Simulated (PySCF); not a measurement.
C₃H₉NSi, SMILES N(C=C)([SiH3])C. Heavy atoms are numbered as in [CH2:1]=[CH:2][N:3]([CH3:4])[SiH3:5]. Hydrogens are named by the atom that carries them.

Geometry optimised at B3LYP-D3(BJ)/def2-SVP. One conformer was computed; it need not be the lowest.

These are PBE/def2-TZVP in PySCF values and carry that method's errors.

ESP charges are fitted to the potential on shells at 1.4 to 2.0 van der Waals radii. Atomic charges (e), one atom of each kind:

```tsv
atom	ESP fit	Löwdin	meta-Löwdin	IAO	Mulliken
C1 (CH2)	-0.66	-0.28	-0.37	-0.43	-0.35
C2 (CH)	-0.06	-0.28	-0.03	-0.05	-0.05
N3	(withheld)	0.04	-0.33	-0.42	-0.06
C4 (CH3)	-0.49	-0.33	-0.25	-0.32	-0.31
Si5 (SiH3)	0.16	0.20	0.54	0.68	0.13
H on C1	(withheld)	0.12	0.12	0.14	0.12
H on C2	0.15	0.14	0.11	0.14	0.09
H on C4	(withheld)	0.12	0.12	0.15	0.13
H on Si5	(withheld)	-0.03	-0.09	-0.11	-0.01
```

Fill in the missing entries. (The exact figures need the calculation; the answer reports its results.)


- N3, ESP fit: 0.10
- H on C1, ESP fit: 0.24
- H on C4, ESP fit: 0.16
- H on Si5, ESP fit: -0.04

Give the Mayer and Wiberg (Löwdin basis) orders of the bonds. (The exact figures need the calculation; the answer reports its results.)


| bond | Mayer | Wiberg |
|---|---|---|
| C1–C2 | 1.83 | 2.12 |
| C2–N3 | 1.14 | 1.45 |
| N3–C4 | 0.96 | 1.31 |
| N3–Si5 | 1.12 | 1.24 |
